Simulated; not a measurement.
A set of 12 reactions (ligand exchange), with CCSD(T)/CBS values in kJ/mol:

```csv
reaction,ΔE
`OB(Cl)[NH][GeH3]` + NH₃ → `NB(O)Cl` + `[NH2][GeH3]`,1.2
`CN[BH][SnH3]` + NH₃ → `CNBN` + `[SnH4]`,-76.3
`[SiH3][C]1([SiH3])[AlH][SiH2]1` + `C[SeH]` → `C[Se][SiH3]` + `[SiH3][CH]1[AlH][SiH2]1`,-19.6
`C[Si](C)(C)P` + `O[SiH3]` → `[SiH3]OP` + `C[SiH](C)C`,39.6
`B[SiH]([SiH3])[SiH3]` + `CCNC(C)(C)C` → `BN(CC)C(C)(C)C` + `[SiH3][SiH2][SiH3]`,-162.2
`[AlH2][CH2][AlH][GeH3]` + CH₃OH → `C[O][AlH][GeH3]` + `[CH3][AlH2]`,-109.9
`[SiH3][C]1([SiH3])[AlH][SiH2]1` + `NBO` → `OBN[SiH3]` + `[SiH3][CH]1[AlH][SiH2]1`,-4.4
`CO[B](F)[GaH2]` + HBr → `COB(F)Br` + `[GaH3]`,-83.4
`[SiH3][B](Cl)[GaH2]` + `[OH][GeH2][SH]` → `[OH][GeH2][S][GaH2]` + `[SiH3]BCl`,-146.4
`N=[C]([SeH])[InH2]` + `[AsH3]` → `[AsH2][InH2]` + `N=C[SeH]`,-82.6
`[CH3][Hf]([CH3])([CH3])[F]` + NH₃ → `[CH3][Hf]([CH3])([NH2])[F]` + CH₄,-119.2
`N[SiH2]B(N)O` + CH₃NH₂ → `CN[SiH2]N` + `NBO`,-89.2
```

Program: an electronic-structure code. Geometries: PBE0-D4/def2-TZVP. ΔE: electronic, gas phase. CBS: MP2 limit from def2 TZ/QZ plus the TZ coupled-cluster correction, frozen cores. This one scheme is used for every species. Functionals use def2-TZVPP. B3LYP here is the variant with VWN-RPA as its local correlation; programs differ in this. Elements past krypton have def2 core potentials. For As, Br, Ga, Ge, Hf, In, Se, Sn outer-core shells are correlated without core-valence functions, which leaves a few kJ/mol of doubt a bond. Scalar relativity is left out up to krypton. Each species was taken in one conformer, which may not be the lowest. Close contacts that the SMILES don't draw, and that count in the energies: H···Al 1.88 Å in `[SiH3][C]1([SiH3])[AlH][SiH2]1`; H···Al 1.90 Å in `[SiH3][CH]1[AlH][SiH2]1`; Ga···O 2.10 Å in `[OH][GeH2][S][GaH2]`.

Give the mean, mean absolute and largest difference (level minus CCSD(T)/CBS, kJ/mol) for: r2SCAN-D4, PBE0-D4, B3LYP-D4, ωB97X-V, ωB97M-V, PBE, r2SCAN, HF/def2-TZVPP, MP2/def2-TZVPP, SCS-MP2/def2-TZVPP, CCSD(T)/def2-TZVPP, HF/def2-QZVPP, MP2/CBS(def2), CCSD/CBS(def2). (An estimate is asked.)

The program gave:
```csv
level,mean,mean absolute,largest
r2SCAN-D4,-1.6,4.2,-13.0
PBE0-D4,1.8,6.0,10.7
B3LYP-D4,-2.3,4.2,-13.6
ωB97X-V,-2.5,3.8,-14.1
ωB97M-V,-3.5,3.5,-14.5
PBE,3.1,7.9,19.7
r2SCAN,-2.2,4.7,-13.6
HF/def2-TZVPP,-12.6,15.0,-31.4
MP2/def2-TZVPP,-3.0,4.9,-11.7
SCS-MP2/def2-TZVPP,-4.4,5.4,-8.5
CCSD(T)/def2-TZVPP,-0.8,2.3,-5.5
HF/def2-QZVPP,-12.8,15.1,-33.3
MP2/CBS(def2),-2.2,3.7,-8.4
CCSD/CBS(def2),-1.5,2.3,-4.4
```

The largest T1 diagnostic in the set is 0.015, for `B[SiH]([SiH3])[SiH3]` (customary mark 0.02).

CCSD(T)/CBS is a level of theory with its own doubt, and the functionals carry their triple-zeta basis error, so these figures describe this set and don't rank the functionals.

Wall times of runs on species here (2 to 24 atoms): PBE0-D4/def2-TZVPP single point (43 runs), 0.25 to 9.5 s each on 2 to 4 threads, plus one NVIDIA H100 GPU for 2 of the runs; wB97X-V/def2-TZVPP single point (43 runs), 0.75 to 23 s each on 2 to 4 threads, plus one NVIDIA H100 GPU for 2 of the runs; MP2/def2-QZVPP single point (33 runs), 4.3 to 48 s each on 2 to 4 threads, plus one NVIDIA H100 GPU for 3 of the runs; PBE0-D4/def2-TZVP vibrational analysis (40 runs), 1.7 s to 5.7 min each on 2 to 4 threads, plus one NVIDIA H100 GPU for one of the runs. They ran on various AMD EPYC, Arm Neoverse and Intel Xeon processors (where recorded). Some hosts and some GPUs were shared with other jobs. The program was a development build.
